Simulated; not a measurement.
Po II, configuration [Xe] 4f12 5d10 6s2 6p5 (not the ground configuration). Calculated with a radial shooting solver on a logarithmic mesh with Libxc functionals: scalar-relativistic Kohn-Sham, LDA (Slater exchange, Perdew-Wang correlation), spin-polarised, spherical densities, point nucleus; open shells are filled with parallel spins first (spin-orbit coupling, left out, can overturn this in heavy ions).

Normalised radial functions P(r) = r R(r), r in bohr:

r,5p down,5d up,6p down
0.0006971,0.0019,0.0000,0.0007
0.0009372,0.0031,0.0000,0.0011
0.00127,0.0052,0.0000,0.0018
0.001708,0.0083,0.0001,0.0029
0.002314,0.0136,0.0001,0.0048
0.003137,0.0222,0.0003,0.0078
0.004217,0.0355,0.0007,0.0124
0.005715,0.0568,0.0015,0.0198
0.007684,0.0881,0.0033,0.0308
0.01041,0.1344,0.0073,0.0469
0.014,0.1947,0.0154,0.0680
0.01898,0.2675,0.0322,0.0934
0.02551,0.3322,0.0632,0.1159
0.03458,0.3546,0.1191,0.1236
0.04686,0.2768,0.2057,0.0961
0.063,0.0633,0.3118,0.0213
0.08539,-0.2574,0.3994,-0.0907
0.1148,-0.4854,0.3778,-0.1691
0.1556,-0.3602,0.1533,-0.1223
0.2092,0.1678,-0.2377,0.0645
0.2835,0.6805,-0.5644,0.2368
0.3811,0.5185,-0.4714,0.1580
0.5166,-0.3585,0.1179,-0.1643
0.7001,-1.1536,0.8137,-0.3758
0.9412,-1.1913,1.1021,-0.1770
1.276,-0.6846,0.8908,0.3149
1.715,-0.2364,0.4859,0.6865
2.324,-0.0438,0.1729,0.7219
3.125,-0.0042,0.0397,0.4973
4.235,-0.0001,0.0048,0.2247
5.694,0.0000,0.0003,0.0647
7.717,0.0000,0.0000,0.0098

5p down: eigenvalue -133.31 eV, 3 radial nodes at r = 0.0672, 0.193, 0.463 bohr, <r> = 0.889 bohr, 90 % of the charge inside 1.27 bohr. 5d up: eigenvalue -55.947 eV, 2 radial nodes at r = 0.176, 0.492 bohr, <r> = 1.09 bohr, 90 % of the charge inside 1.61 bohr. 6p down: eigenvalue -15.693 eV, 4 radial nodes at r = 0.0670, 0.191, 0.448, 1.06 bohr, <r> = 2.38 bohr, 90 % of the charge inside 3.49 bohr.

Timing: the calculation behind this took 0.36 s (wall time) on one thread (processor not recorded).
